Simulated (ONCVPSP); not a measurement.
# Plane-wave convergence, ONCV potential for No (Z = 102)

ONCVPSP 4.0.1 input, shortened (lines: element, Z, core and valence counts, functional; n l f; lmax; l rc ep ncon nbas qcut; lloc lpopt rc5 dvloc0; l nproj debl; icmod fcfact rcfact), PBE, scalar-relativistic:

```
  No 102.00   14    3        4      upf
    1    0    2.00
    2    0    2.00
    2    1    6.00
    3    0    2.00
    3    1    6.00
    3    2   10.00
    4    0    2.00
    4    1    6.00
    4    2   10.00
    4    3   14.00
    5    0    2.00
    5    1    6.00
    5    2   10.00
    6    0    2.00
    5    3   14.00
    6    1    6.00
    7    0    2.00
    3
    0    3.05    0.00    4    8    1.70
    1    1.80    0.00    4    8    8.50
    2    3.20    0.04    5    9    3.20
    3    1.82    0.00    4    8   11.50
    4    5    1.05    0.00
    0    2    3.30
    1    3    2.40
    2    2    4.00
    3    1    1.20
    3    1.75    1.30
```

In the d channel the program set the typed energies aside and used 0.050, 4.050 Ha.

Q: For each optimised wave give the share of its norm inside rc, the residual kinetic energy above qcut (Ha) and the cutoffs (Ha) for errors of 10, 1, 0.1 and 0.01 mHa per electron.

A:

```csv
wave,norm inside rc,residual KE,10 mHa,1 mHa,0.1 mHa,0.01 mHa
7s,0.339,6.1e-03,1.2,6.3,16.9,20.1
s projector 2,0.196,8.6e-01,12.5,23.5,26.9,34.4
6p,0.717,5.5e-08,16.6,22.2,26.4,29.9
p projector 2,0.073,8.6e-08,15.3,21.7,26.4,30.2
p projector 3,0.081,5.4e-07,18.4,24.2,28.6,32.0
d projector 1,0.110,3.2e-04,2.7,4.4,8.7,25.5
d projector 2,0.185,5.6e-01,7.8,29.5,36.3,39.4
5f,0.920,1.1e-07,39.7,46.4,51.8,56.1
```

The occupied waves need 46 Ha and 52 Ha for 1 and 0.1 mHa. Note: ghosts flagged at negative energy: s at -327.3 eV, d at -26.1 eV; GHOST(+) flagged for s at 1.80 eV, p at 81.7 eV. A true bound ghost makes a file unfit for plane-wave use. 3 of 4 tests not solved or not reliable.

Timing: the ONCVPSP run behind this needed 8.8 s of wall time on one thread (processor not recorded).
